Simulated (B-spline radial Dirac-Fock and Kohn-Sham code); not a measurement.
**Compton profile of Cm²³⁺**

System: the Cm²³⁺ ion, configuration [Xe] 4f14 5d5.

The computed values come from an atomic code on a B-spline grid: the impulse approximation on relativistic Hartree-Fock (Dirac-Fock) wave functions, averaged over the configuration. pz is in atomic units of momentum; subshell profiles are per electron, for a selection of subshells; open shells are spread over both j values by their weights.

```tsv
pz	J total	J 2s1/2	J 3p1/2	J 3d3/2	J 5d5/2
0	4.310	0.0250	0.0318	0.0230	0.115
0.3	4.300	0.0250	0.0318	0.0230	0.115
0.44	4.289	0.0250	0.0318	0.0230	0.115
0.63	4.266	0.0250	0.0318	0.0230	0.115
0.91	4.217	0.0249	0.0318	0.0230	0.115
1.3	4.114	0.0249	0.0318	0.0230	0.115
1.9	3.877	0.0248	0.0318	0.0230	0.111
2.8	3.381	0.0245	0.0317	0.0230	0.0929
4	2.712	0.0240	0.0314	0.0230	0.0501
5.8	2.082	0.0229	0.0304	0.0229	0.0115
8.4	1.457	0.0208	0.0271	0.0224	0.00721
12	0.8431	0.0172	0.0196	0.0204	0.00291
17	0.4532	0.0120	0.00918	0.0151	0.000593
25	0.2044	0.00554	0.00199	0.00677	0.000464
37	0.07998	0.00139	0.00115	0.00152	0.000126
53	0.03058	0.000596	0.000790	0.000214	1.62e-05
76	0.01134	0.000542	0.000273	1.98e-05	1.24e-06
110	0.004019	0.000296	6.06e-05	1.36e-06	< 1e-6
```

J(0) = 4.310. The 5p3/2 subshell gives the largest part, 13 %.

Mean momentum ⟨p⟩ by subshell (a.u.): 1s1/2 121, 2s1/2 43.0, 2p1/2 55.5, 2p3/2 43.5, 3s1/2 21.2, 3p1/2 25.1, 3p3/2 21.5, 3d3/2 25.9, 3d5/2 24.8, 4s1/2 11.4, 4p1/2 12.8, 4p3/2 11.4, 4d3/2 12.8, 4d5/2 12.4, 4f5/2 13.7, 4f7/2 13.5, 5s1/2 6.15, 5p1/2 6.68, 5p3/2 6.10, 5d3/2 6.53, 5d5/2 6.36.
